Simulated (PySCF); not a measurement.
## Exercise with solution: oscillator strength and radiative lifetime

In(H)(Cl)2(NH3) (Cl₂H₄InN), SMILES N.[Cl][InH][Cl] (of its parts, which are bonded in the computed structure), neutral, multiplicity 1.

Geometry optimised at B3LYP-D3(BJ)/def2-SVP. The structure was generated by enumeration; whether it is a known compound was not checked. The def2 effective core potentials stand for the cores of In; spin–orbit coupling is left out.

PySCF 2.14.0 with TDDFT-PBE/def2-SVPD puts the first singlet state with f over 0.02 at 5.13 eV (vertical), with the transition dipole (0.000, 0.000, -0.475) in atomic units.

**Question.** Find the oscillator strength, the wavelength and the radiative lifetime that this transition would have in vacuum if emission retraced absorption.

**Answer.** 
|μ|² = 0.2256 au, so |μ| = 1.21 D. ΔE = 5.13/27.211 = 0.1885 hartree. f = (2/3) ΔE |μ|² = 0.028 (the program prints 0.028).
λ = 1239.84/5.13 = 242 nm; ν = 41376 cm⁻¹.
Einstein's coefficient A = 0.6670 ν² f s⁻¹ (ν in cm⁻¹) = 3.2e7 s⁻¹, so τ = 1/A = 31 ns. This state is S1. The figure is the radiative limit of this one transition; relaxation, internal conversion, crossing to triplets and a medium change what is measured.
